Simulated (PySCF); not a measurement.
## Frontier orbitals and the lowest excitations

Species: C₂H₈N₂O₂Si.
Z-matrix (Å and degrees, PBE0-D3(BJ)/def2-SVP geometry), rows numbered from 1:
```
C 
C   1  1.5004
O   2  1.2078  1  124.55
O   2  1.3336  1  112.81  3  -179.82
Si  4  1.7282  2  118.66  1  -176.72
N   5  1.7142  4   99.40  2  -175.73
N   5  1.7057  4  117.59  2   -59.88
H   1  1.1003  2  109.60  3  -120.67
H   1  1.0997  2  109.61  3   122.22
H   1  1.0954  2  110.06  3     0.66
H   5  1.4861  4  105.30  2    60.81
H   6  1.0130  5  119.36  4   -31.25
H   6  1.0125  5  120.45  4  -176.93
H   7  1.0139  5  119.10  4   -67.90
H   7  1.0141  5  118.85  4    74.45
```

Level of theory: TDDFT PBE0/def2-SVPD, vertical, gas phase, core orbitals frozen in the response in PySCF.

Frontier orbitals with the atoms that hold most of them (Löwdin shares over 4%, at most four atoms; ? is withheld):

```csv
orbital,ε (eV),atoms
LUMO+2,1.01,"C1 22%, C2 11%, H9 9%, H8 8%"
LUMO+1,0.48,"Si5 28%, H13 10%, H12 10%, O4 9%"
LUMO,0.15,?
HOMO,-7.62,?
HOMO-1,-7.72,"N6 42%, N7 27%, Si5 10%, H13 4%"
HOMO-2,-8.17,"O3 42%, N7 19%, O4 15%, C2 4%"
HOMO-3,-9.07,"O4 40%, O3 33%, C2 9%, Si5 7%"
```

**Question.** Which atoms hold the HOMO, and with what shares?

**Answer.** O3 (bonded to C) 24%; N7 (bonded to Si and 2 H) 24%; N6 (bonded to Si and 2 H) 21%; Si5 (bonded to 2 N, O and H) 8%. By element: nitrogen 44%, oxygen 24% or more, silicon 8%.

**Question.** Which atoms hold the LUMO, and with what shares?

**Answer.** C2 (bonded to C and 2 O) 34%; O3 (bonded to C) 26%; O4 (bonded to C and Si) 11%; C1 (bonded to C and 3 H) 8%. By element: carbon 41%, oxygen 36%.

**Question.** The HOMO–LUMO gap is 7.76 eV. Where does the response calculation put the lowest singlet, and from which orbitals?

**Answer.** S1 is at 5.77 eV (f = 0.0014), 2.00 eV below the gap, made of HOMO→LUMO (49%), HOMO-2→LUMO (37%). 

Next come S2 at 6.76 eV (f 0.024), HOMO-1→LUMO (44%), HOMO-1→LUMO+1 (27%), HOMO→LUMO+1 (13%); S3 at 6.82 eV (f 0.038), HOMO-2→LUMO (43%), HOMO→LUMO (29%), HOMO-1→LUMO (14%); S4 at 6.97 eV (f 0.015), HOMO-1→LUMO (32%), HOMO→LUMO+1 (24%), HOMO-1→LUMO+1 (22%); S5 at 7.10 eV (f 0.024), HOMO→LUMO+1 (42%), HOMO-1→LUMO+1 (39%).

One conformer stands for the species.

Run time: the TDDFT PBE0/def2-SVPD run behind this (15 atoms in its input) took 6.2 min (wall time) on one thread of Arm Neoverse N1, with a peak memory of 0.9 GiB. The host was shared with other jobs, which can slow a run.
